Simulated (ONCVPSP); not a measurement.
**Which change was made? (Pu, ONCV)**

```
Element                 : plutonium
Generator               : ONCVPSP 4.0.1
Type                    : optimised norm-conserving Vanderbilt (ONCV)
Functional              : PBE
Relativity              : scalar-relativistic
Frozen core             : [Xe] 4f14 5d10
Valence charge          : 16
Reference configuration : 5f6 6s2 6p6 7s1 (charge +1)
Partial waves           : 6s+7s: rc 2.35 bohr, ncon 4, nbas 8, qcut 6.6 1/bohr, 2 projectors; 6p: rc 1.70 bohr, ncon 4, nbas 7, qcut 4.3 1/bohr, 2 projectors, debl 3.1 Ha; d scattering state at 0.07 Ha: rc 2.05 bohr, ncon 4, nbas 7, qcut 5.3 1/bohr, 3 projectors, debl 2.2 Ha; 5f: rc 1.90 bohr, ncon 4, nbas 9, qcut 10.1 1/bohr, 1 projector
Local potential         : polynomial inside 1.10 bohr (lpopt 5, dvloc0 0 Ha)
Core correction         : none
```

In the d channel the program set the typed energies aside and used 0.050, 2.250, 4.450 Ha.

Cutoffs, loose and tight: the cutoffs (Ha) at which the residual kinetic energy of the hardest occupied pseudo-wave falls to 1 and 0.1 mHa per electron. They do not see the model core or the augmentation charge, which bear on the density cutoff. Test errors are all-electron minus pseudo excitation energies from the reference, over the configurations 5f6 6s2 6p6 7s2; 5f6 6s2 6p6 7s0; 5f5 6s2 6p6 7s0; 5f6 6s2 6p6 7s1 7p1; variants that change the core or the reference have their own tests.

The base gives: outcome: generated, projector energies reset by the program; cutoff, loose: 41 Ha; cutoff, tight: 50 Ha; bound ghosts: s, p; GHOST(+) flags above zero: d; largest test error (meV): +39.

Task: After one change the result is: outcome: failed: ERROR pspot: first pseudo wave function has node, program will stop. Which change was it?
A. local potential polynomial inside 1.20 bohr (lpopt 5, dvloc0 0 Ha)
B. s: qcut 7.6; p: qcut 5; d: qcut 6.1; f: qcut 11.7
C. reference 5f6 6s2 6p6 7s2

Result: B. The others give: local potential polynomial inside 1.20 bohr (lpopt 5, dvloc0 0 Ha) → outcome: generated, projector energies reset by the program; cutoff, loose: 41 Ha; cutoff, tight: 50 Ha; bound ghosts: s; GHOST(+) flags above zero: p, d; largest test error (meV): +37 | reference 5f6 6s2 6p6 7s2 → outcome: generated, projector energies reset by the program; cutoff, loose: 41 Ha; cutoff, tight: 50 Ha; bound ghosts: s, d, p; GHOST(+) flags above zero: d; largest test error (meV): -107 over the solved tests; 1 of 4 tests not solved or not reliable.

Run times: 4 timed runs behind this (1 unconverged or failed) lasted 0.42 to 8.4 s of wall time each, on one thread (processor not recorded).
